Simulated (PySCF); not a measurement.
How methods differ on the ionisation energy of Po⁶⁵⁺

Po⁶⁵⁺ [Ar] 3d1 [3d3/2^1, M_J = 3/2] → Po⁶⁶⁺ [Ar], as a difference of total energies. Computed with PySCF 2.14 in an even-tempered Gaussian basis (15 s from 22 bohr⁻², ratio 2.8; 12 p from 29 bohr⁻², ratio 2.8; 8 d from 29 bohr⁻², ratio 2.8; 3 f from 87 bohr⁻², ratio 3), with the two-component X2C-1e Hamiltonian. Correlated levels: [Ne] frozen; the 72 highest virtual spinors dropped. "Screened" scales the spin-orbit matrix elements by Boettger's factors to mimic the two-electron term; Breit and QED terms are absent.

```json
{"method": "GHF (spin-free)", "ionisation energy (eV)": "7273.9"}
{"method": "GMP2 (spin-free)", "ionisation energy (eV)": "7273.4"}
{"method": "GHF (screened spin-orbit)", "ionisation energy (eV)": "7357.6"}
{"method": "GMP2 (screened spin-orbit)", "ionisation energy (eV)": "7357.2"}
```

Breit and QED terms and the two-electron picture change are absent.

The spin-free rows lack the spin-orbit shift.

For comparison: 7350 ± 30 eV (theoretical estimate listed by NIST; NIST Atomic Spectra Database, ionization energies).
